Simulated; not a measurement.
CH5AlBe: structure from calculated spectroscopic constants

These gas-phase data were calculated for one isomer of CH5AlBe at B3LYP-D4/def2-TZVP (harmonic, unscaled wavenumbers; equilibrium rotational constants with average atomic masses):

| Property | Result |
| --- | --- |
| rotational constants | 23.53, 5.006, 4.235 GHz |
| all wavenumbers above 1500 cm⁻¹ | 3093, 3057, 3003, 2096, 1856 |

Candidates:

(1) `[BeH][AlH][CH3]`, a singlet
(2) `[BeH][CH2][AlH2]`, a singlet

Q: Which structure fits?

A: Candidate (1). 1 mode lies between 1700 and 2050 cm⁻¹, one for each Al–H bond, while (2) has 2.

The same quantities for all candidates:

```
     rotational constants (GHz)   wavenumbers above 1500 cm⁻¹  E above the lowest, B3LYP-D4/def2-TZVP (kcal/mol)
(1)         23.53, 5.006, 4.235  3093, 3057, 3003, 2096, 1856                                               13.9
(2)         28.43, 5.366, 4.994  3047, 2989, 2144, 1919, 1915                                                0.0
```

Harmonic stretches to hydrogen usually lie a few per cent above observed fundamentals. Each candidate is one conformer. Programs: an electronic-structure code.

Cost: 4 timed runs behind this (inputs of 8 atoms) took 17 to 59 s of wall time each, on 2 threads of Intel Xeon Platinum 8259CL (Skylake/Cascade Lake). Launch command: `dft run input.yaml --threads 2 --pin off --max-ram 4350MiB --events-out events.jsonl --progress --plain --runs-dir runs`. The hosts were shared with other jobs. The program was a development build.
